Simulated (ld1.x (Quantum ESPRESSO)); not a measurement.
**PBE PAW dataset for potassium, scalar-relativistic all-electron reference.**

* Element: K (Z = 19)
* Generator: ld1.x (Quantum ESPRESSO) 7.5
* Type: PAW
* Functional: PBE
* Relativity: scalar-relativistic
* Frozen core: [Ne] 3s2
* Valence charge: 7
* Reference configuration: 3p6 3d1 4s0 4p0
* Partial waves: 4s (bound, empty): rcut 3.10, rcutus 3.40 bohr; 4s channel at 0.75 Ry: rcut 3.10, rcutus 3.40 bohr; 3p (bound): rcut 2.00, rcutus 2.60 bohr; 4p (bound, empty): rcut 2.00, rcutus 2.60 bohr; 3d (bound): rcut 4.05, rcutus 4.80 bohr; 3d channel at 1.7 Ry: rcut 4.05, rcutus 4.80 bohr
* Local potential: all-electron potential smoothed inside 2.05 bohr (lloc = -1)
* Core correction: Bessel-smoothed model core inside 2.65 bohr
* Augmentation charge: GAUSS, radius 1.95 bohr

All-electron outer shells of the reference configuration (PBE, scalar-relativistic, ld1.x):

```json
{"shell": "2p", "level (eV)": "-281.65", "outermost node (bohr)": "–", "outermost maximum (bohr)": "0.26"}
{"shell": "3s", "level (eV)": "-36.82", "outermost node (bohr)": "0.48", "outermost maximum (bohr)": "1.08"}
{"shell": "3p", "level (eV)": "-20.30", "outermost node (bohr)": "0.45", "outermost maximum (bohr)": "1.15"}
{"shell": "4s", "level (eV)": "-3.10", "outermost node (bohr)": "1.58", "outermost maximum (bohr)": "3.83"}
{"shell": "4p", "level (eV)": "-1.49", "outermost node (bohr)": "1.86", "outermost maximum (bohr)": "6.01"}
{"shell": "3d", "level (eV)": "-0.63", "outermost node (bohr)": "–", "outermost maximum (bohr)": "7.71"}
```

Is the overlap operator S = 1 + Σ q|β⟩⟨β| positive definite (Bessel basis up to 400 Ry)?

No: its lowest eigenvalue is -0.309, in the p channel, so the generalised eigenproblem breaks down once the basis is large enough.

Its largest configuration-test error is +5.6 meV (3p6 3d0 4s0 4p1). 4 of 6 tests not solved or not reliable. Not counted: 3p5 3d0 4s1 4p0 (solver errors, printed error -260 eV); 3p6 3d0 4s1 4p0 (solver errors, printed error +2.3 eV); 3p6 3d0.5 4s0.5 4p0 (solver errors, printed error -1.7 eV); 1 more.

The ghost test of this file was not conclusive. Its overlap operator is not positive definite in a basis up to 400 Ry (lowest eigenvalue s -0.18, p -0.31), so the file is unfit for use: the generalised eigenproblem breaks down once the basis is large enough, and its test numbers describe a broken file.

Cost: the run behind this needed 3.7 s (wall time) on one thread (processor not recorded).
